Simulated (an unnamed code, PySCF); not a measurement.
Gas-phase reaction R1 → P1, each structure at its B3LYP-D3(BJ)/def2-TZVP stationary point, reached from a drawn start; harmonic modes at that level show minima.
R1, H8O2Si2 (SMILES O.[SiH3]O[SiH3]) (charge 0, multiplicity 1):
```xyz
12

Si     1.4997     0.5714     0.2442
O     -0.1126     0.2232     0.1233
Si    -1.5730     0.9870     0.0379
H      2.1022     0.6260    -1.1032
H      1.6603     1.8830     0.9152
H      2.1363    -0.4881     1.0512
H     -2.6176    -0.0257     0.2909
H     -1.7570     1.5823    -1.3040
H     -1.6360     2.0544     1.0623
O      0.1677    -2.5648    -0.8116
H      0.2429    -3.1406    -0.0443
H     -0.1129    -1.7081    -0.4621
```
P1, H8O2Si2 (SMILES O[SiH3].O[SiH3]) (charge 0, multiplicity 1):
```xyz
12

Si    -1.68422     0.04254    -0.16347
O     -3.27913    -0.39374    -0.03325
H     -1.23294    -0.07582    -1.57229
H     -1.63296     1.43825     0.29957
H     -0.84085    -0.83956     0.67928
H     -3.52765    -1.28935    -0.27252
Si     2.20740    -0.00182     0.49189
O      1.16063     0.93014    -0.39347
H      2.14927    -1.42432     0.07840
H      3.60352     0.47322     0.33159
H      1.77792     0.13841     1.89528
H      1.29910     1.00185    -1.34102
```

P less R. No zero-point or thermal terms. One arrangement of each flexible species, with no search for the lowest. No counterpoise correction.

Cores are frozen in the correlated methods.

Run with the unnamed code (Gaussian basis) for Hartree–Fock, density functionals and correlated methods; PySCF for the D3/D4 terms. No computed number here is a measurement.

| level | reaction energy (kcal/mol) |
|---|---|
| HF/aug-cc-pV(D+d)Z | 4.81 |
| PBE/def2-TZVPPD | 4.66 |
| PBE-D4/def2-TZVPPD | 4.96 |
| BLYP-D3(BJ)/def2-TZVPPD | 5.72 |
| PBE0/def2-TZVPPD | 4.99 |
| CAM-B3LYP/def2-TZVPPD | 5.45 |
| B2PLYP/def2-TZVPPD | 5.65 |
| SCS-MP2/aug-cc-pV(Q+d)Z | 5.98 |
| CCSD/aug-cc-pV(D+d)Z | ? |

Question: Complete the blanks.

Answer: 
- CCSD/aug-cc-pV(D+d)Z, reaction energy (kcal/mol): 4.92

The unnamed code is an electronic-structure program.
